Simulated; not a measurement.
`CC1BC[SiH2]1` → `B1C[SiH2]C1` + `[CH2]` (triplet) at 500 K and 1 bar (formal loss of a carbene).

Isolated molecules relaxed with PBE0-D4/def2-TZVP; ΔE leaves out vibrations. CCSD(T)/CBS is the MP2 limit (def2-TZVPP, def2-QZVPP) plus CCSD(T) − MP2 in def2-TZVPP, frozen cores. This one scheme is used for every species. Triplets are unrestricted, without spin–orbit coupling.

| species | CCSD(T)/CBS energy (Eh) | H − E (kJ/mol) | S (J/(mol·K)) |
| --- | --- | --- | --- |
| `CC1BC[SiH2]1` | -433.43440 | 340.4 | 402.6 |
| `B1C[SiH2]C1` | -394.17615 | 256.5 | 354.5 |
| `[CH2]` (triplet) | -39.09499 | 62.7 | 213.9 |

H − E and S are ideal-gas, rigid-rotor, harmonic terms from PBE0-D4/def2-TZVP, for one conformer and one mirror image of each species, with the whole ground term of open shells counted as degenerate. 1 Eh = 2625.50 kJ/mol, R = 8.31446 J/(mol·K).

Q: By hand: ΔE, ΔH, ΔS and ΔG.

A: ΔE = (-394.17615) + (-39.09499) − (-433.43440) = 0.16326 Eh = 428.6 kJ/mol. Δ(H − E) = 256.5 + 62.7 − 340.4 = -21.2, so ΔH = 407.4 kJ/mol. ΔS = 354.5 + 213.9 − 402.6 = 165.8 J/(mol·K). ΔG = 407.4 − 500 × (165.8)/1000 = 324.5 kJ/mol.

Q: By hand: the equilibrium constant, and the temperature at which ΔG would vanish if ΔH and ΔS stayed fixed.

A: log₁₀ K = −ΔG/(RT ln 10) = -33.9. ΔG = 0 at ΔH/ΔS = 2457 K.

The number of gas molecules changes by +1, which sets the sign of ΔS. A doubt of 5 kJ/mol in ΔE shifts log₁₀ K by 0.5 here. Other conformers and mirror images would add mixing entropy, several J/(mol·K) or more a flexible species. A triplet takes part, so the spin changes. These are equilibria of isolated gas molecules and say nothing of rates. Largest T1 diagnostic: 0.012 (customary marks: 0.02 for closed shells, 0.045 for open ones).

Wall times of runs on species here (3 to 14 atoms): PBE0-D4/def2-TZVPP single point (3 runs), 0.5 to 6 s each; PBE0-D4/def2-TZVP relaxation (3 runs), 2.4 to 42 s each; MP2/def2-QZVPP single point (2 runs), 39 to 54 s each; CCSD(T)/def2-TZVPP single point (3 runs), 1 s to 9.8 min each. They ran on 2 to 4 threads of various AMD EPYC and Arm Neoverse processors. The hosts were shared, so the times are rough. The program was a development build.
